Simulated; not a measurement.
Molecule: CH₄NO, charge 1, multiplicity 1. It need not be the lowest isomer of its formula. SMILES: NC=[OH+]

Atoms: N1, C2, O3, H4, H5, H6, H7. Bonds: N1-C2, N1-H4, N1-H5, C2-O3, C2-H6, O3-H7.

Optimised bond lengths (Å) and angles (degrees) at several levels: HF/def2-TZVP with the program; SVWN5/def2-TZVP with the program; PBE/def2-TZVP with the program; r2SCAN/def2-TZVP with the program; B3LYP-D3(BJ)/def2-TZVP with the program; PBE0/def2-TZVP with the program; MP2/def2-TZVP with the program.

```json
[
 {"coordinate": "N1-C2", "HF/def2-TZVP": "1.281", "SVWN5/def2-TZVP": "1.293", "PBE/def2-TZVP": "1.304", "r2SCAN/def2-TZVP": "1.296", "B3LYP-D3(BJ)/def2-TZVP": "1.295", "PBE0/def2-TZVP": "…", "MP2/def2-TZVP": "1.295"},
 {"coordinate": "N1-H4", "HF/def2-TZVP": "1.000", "SVWN5/def2-TZVP": "1.027", "PBE/def2-TZVP": "1.022", "r2SCAN/def2-TZVP": "1.015", "B3LYP-D3(BJ)/def2-TZVP": "1.015", "PBE0/def2-TZVP": "…", "MP2/def2-TZVP": "1.015"},
 {"coordinate": "N1-H5", "HF/def2-TZVP": "0.999", "SVWN5/def2-TZVP": "1.025", "PBE/def2-TZVP": "1.021", "r2SCAN/def2-TZVP": "1.014", "B3LYP-D3(BJ)/def2-TZVP": "1.014", "PBE0/def2-TZVP": "…", "MP2/def2-TZVP": "1.014"},
 {"coordinate": "C2-O3", "HF/def2-TZVP": "1.265", "SVWN5/def2-TZVP": "1.277", "PBE/def2-TZVP": "1.292", "r2SCAN/def2-TZVP": "1.283", "B3LYP-D3(BJ)/def2-TZVP": "1.283", "PBE0/def2-TZVP": "…", "MP2/def2-TZVP": "1.285"},
 {"coordinate": "C2-H6", "HF/def2-TZVP": "1.076", "SVWN5/def2-TZVP": "1.100", "PBE/def2-TZVP": "1.095", "r2SCAN/def2-TZVP": "1.087", "B3LYP-D3(BJ)/def2-TZVP": "1.086", "PBE0/def2-TZVP": "1.087", "MP2/def2-TZVP": "1.085"},
 {"coordinate": "O3-H7", "HF/def2-TZVP": "0.952", "SVWN5/def2-TZVP": "0.987", "PBE/def2-TZVP": "0.984", "r2SCAN/def2-TZVP": "0.975", "B3LYP-D3(BJ)/def2-TZVP": "0.975", "PBE0/def2-TZVP": "…", "MP2/def2-TZVP": "0.976"},
 {"coordinate": "C2-N1-H4", "HF/def2-TZVP": "123.2", "SVWN5/def2-TZVP": "123.6", "PBE/def2-TZVP": "123.7", "r2SCAN/def2-TZVP": "123.5", "B3LYP-D3(BJ)/def2-TZVP": "123.5", "PBE0/def2-TZVP": "123.6", "MP2/def2-TZVP": "123.4"},
 {"coordinate": "C2-N1-H5", "HF/def2-TZVP": "119.7", "SVWN5/def2-TZVP": "119.7", "PBE/def2-TZVP": "119.5", "r2SCAN/def2-TZVP": "119.5", "B3LYP-D3(BJ)/def2-TZVP": "119.7", "PBE0/def2-TZVP": "119.5", "MP2/def2-TZVP": "119.2"},
 {"coordinate": "H4-N1-H5", "HF/def2-TZVP": "117.1", "SVWN5/def2-TZVP": "116.7", "PBE/def2-TZVP": "116.8", "r2SCAN/def2-TZVP": "117.0", "B3LYP-D3(BJ)/def2-TZVP": "116.8", "PBE0/def2-TZVP": "…", "MP2/def2-TZVP": "117.4"},
 {"coordinate": "N1-C2-O3", "HF/def2-TZVP": "126.1", "SVWN5/def2-TZVP": "126.6", "PBE/def2-TZVP": "126.8", "r2SCAN/def2-TZVP": "126.4", "B3LYP-D3(BJ)/def2-TZVP": "126.5", "PBE0/def2-TZVP": "126.6", "MP2/def2-TZVP": "126.5"},
 {"coordinate": "N1-C2-H6", "HF/def2-TZVP": "119.2", "SVWN5/def2-TZVP": "119.1", "PBE/def2-TZVP": "119.1", "r2SCAN/def2-TZVP": "119.3", "B3LYP-D3(BJ)/def2-TZVP": "119.2", "PBE0/def2-TZVP": "119.1", "MP2/def2-TZVP": "119.1"}
]
```

Problem. Fill in the missing entries.

Solution. 
- N1-C2, PBE0/def2-TZVP: 1.292
- N1-H4, PBE0/def2-TZVP: 1.014
- N1-H5, PBE0/def2-TZVP: 1.013
- C2-O3, PBE0/def2-TZVP: 1.278
- O3-H7, PBE0/def2-TZVP: 0.972
- H4-N1-H5, PBE0/def2-TZVP: 116.9
